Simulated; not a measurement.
Polarisabilities and homonuclear dispersion coefficients (atomic units). Method: scalar-relativistic Kohn-Sham, exchange-only LDA, spin-polarised, spherical densities, finite nucleus; Fermi nuclear charge, rms radius of each element as measured or else 0.836 A^(1/3) + 0.57 fm; computed with a radial shooting solver on a logarithmic mesh with Libxc functionals. Response by self-consistent Sternheimer equations with the Hartree and adiabatic exchange-only LDA kernel, the relativistic mass of each level held fixed and spin-orbit coupling left out. For heavy and open-shell atoms this level of theory can miss by tens of per cent. "Uncoupled" leaves out the induced potential. Quadrupole and octupole values are given only where no p, d or f shell is open.

species  configuration  alpha1 (bohr^3)  alpha1, uncoupled  alpha2 (bohr^5)  alpha3 (bohr^7)     C6     C8  recommended alpha1
Rn                [Rn]            38.18              65.27            350.0             7062  477.7  22400            35 +/- 2
K+                [Ar]            5.918              9.175            19.32            135.3  25.70  461.9                   -
Sb3+     [Kr] 4d10 5s2            10.14              19.25            29.31            167.4  48.67  842.5                   -
Zn       [Ar] 3d10 4s2            39.14              70.61            357.3             6209  285.9  14330       38.67 +/- 0.3

Recommended values: Schwerdtfeger and Nagle, table of static dipole polarisabilities (2023 update), measured or computed.

Time and hardware: 4 timed runs behind this took 0.49 to 2.1 s of wall time each, on one thread (processor not recorded).
